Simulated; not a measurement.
All-electron atom: Po51+ in [Ar] 3d10 4s2 4p3 (the NIST ground configuration).

All-electron calculation, Dirac Kohn-Sham, BLYP, spin-unpolarised, spherical densities, finite nucleus; open shells fill j = l - 1/2 first; Fermi nuclear charge, rms radius 5.5628 fm. Program: a radial shooting solver on a logarithmic mesh with Libxc functionals.

Energy parts (eV):
part                       energy
total                  -552486.96
kinetic                 657133.06
electron-nucleus      -1304017.54
Hartree                 102552.90
exchange-correlation     -8155.38

Orbitals (lengths in bohr, moments of r in powers of bohr; r(90%) holds 90 % of the orbital's charge):
[
 {"orbital": "1s1/2", "occ.": "2", "eigenvalue (eV)": "-95812.78", "<r^4>": "3.138e-07", "r(90%)": "0.0285", "<r>": "0.01554"},
 {"orbital": "2s1/2", "occ.": "2", "eigenvalue (eV)": "-19521.08", "<r^4>": "0.00004416", "r(90%)": "0.102", "<r>": "0.06459"},
 {"orbital": "2p1/2", "occ.": "2", "eigenvalue (eV)": "-18889.35", "<r^4>": "0.00002583", "r(90%)": "0.0885", "<r>": "0.05283"},
 {"orbital": "2p3/2", "occ.": "4", "eigenvalue (eV)": "-16425.44", "<r^4>": "0.00004276", "r(90%)": "0.101", "<r>": "0.06195"},
 {"orbital": "3s1/2", "occ.": "2", "eigenvalue (eV)": "-6689.438", "<r^4>": "0.001482", "r(90%)": "0.243", "<r>": "0.1655"},
 {"orbital": "3p1/2", "occ.": "2", "eigenvalue (eV)": "-6409.687", "<r^4>": "0.001265", "r(90%)": "0.235", "<r>": "0.1559"},
 {"orbital": "3p3/2", "occ.": "4", "eigenvalue (eV)": "-5834.623", "<r^4>": "0.001793", "r(90%)": "0.256", "<r>": "0.1715"},
 {"orbital": "3d3/2", "occ.": "4", "eigenvalue (eV)": "-5387.847", "<r^4>": "0.001134", "r(90%)": "0.229", "<r>": "0.1483"},
 {"orbital": "3d5/2", "occ.": "6", "eigenvalue (eV)": "-5264.632", "<r^4>": "0.001256", "r(90%)": "0.235", "<r>": "0.1530"},
 {"orbital": "4s1/2", "occ.": "2", "eigenvalue (eV)": "-3225.410", "<r^4>": "0.02087", "r(90%)": "0.467", "<r>": "0.3299"},
 {"orbital": "4p1/2", "occ.": "2", "eigenvalue (eV)": "-3102.961", "<r^4>": "0.02028", "r(90%)": "0.465", "<r>": "0.3249"},
 {"orbital": "4p3/2", "occ.": "1", "eigenvalue (eV)": "-2908.989", "<r^4>": "0.02614", "r(90%)": "0.495", "<r>": "0.3471"}
]

The highest occupied level is 4p3/2 at -2909.0 eV. The electron density at the nucleus is 3.225e+06 e/bohr^3.

Time and hardware: the calculation behind this took 0.07 s of wall time on one thread (processor not recorded).
